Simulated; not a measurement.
The table gives one normalised radial function P(r) = r R(r) of Mt in [Rn] 5f14 6d7 7s2 (r in bohr). All-electron calculation, scalar-relativistic Kohn-Sham, r2SCAN, spin-polarised, spherical densities, finite nucleus; open shells are filled with parallel spins first (spin-orbit coupling, left out, can overturn this in heavy ions); meta-GGA in the generalised Kohn-Sham scheme; Fermi nuclear charge, rms radius 6.02 fm (estimated from 0.836 A^(1/3) + 0.57 fm). Program: a radial shooting solver on a logarithmic mesh with Libxc functionals.

| r | P |
|---|---|
| 0.0004619 | 0.0000 |
| 0.0007405 | 0.0000 |
| 0.001187 | 0.0000 |
| 0.001888 | 0.0000 |
| 0.003027 | 0.0000 |
| 0.004853 | 0.0000 |
| 0.00778 | 0.0002 |
| 0.01247 | 0.0010 |
| 0.01984 | 0.0051 |
| 0.0318 | 0.0237 |
| 0.05099 | 0.0932 |
| 0.08174 | 0.2880 |
| 0.131 | 0.6068 |
| 0.2101 | 0.6498 |
| 0.3341 | -0.1354 |
| 0.5357 | -1.1460 |
| 0.8588 | -1.0802 |
| 1.377 | -0.4272 |
| 2.207 | -0.0745 |
| 3.511 | -0.0053 |
| 5.628 | -0.0001 |
| 9.023 | 0.0000 |

Which n and l does it have? It may be an empty orbital.

Answer. n = 5, l = 3: the number of nodes gives n - l - 1 = 1, the rise at small r (about r^(l+1), flatter next to the nucleus through relativity) gives l, and the extent must fit the shell. The curve is that of 5f down; the table hardly tells the two spins apart. 5f down: eigenvalue -50.580 eV, 1 radial node at r = 0.316 bohr, <r> = 0.773 bohr, 90 % of the charge inside 1.18 bohr.

Run time: the calculation behind this needed 0.31 s (wall time) on one thread (processor not recorded).
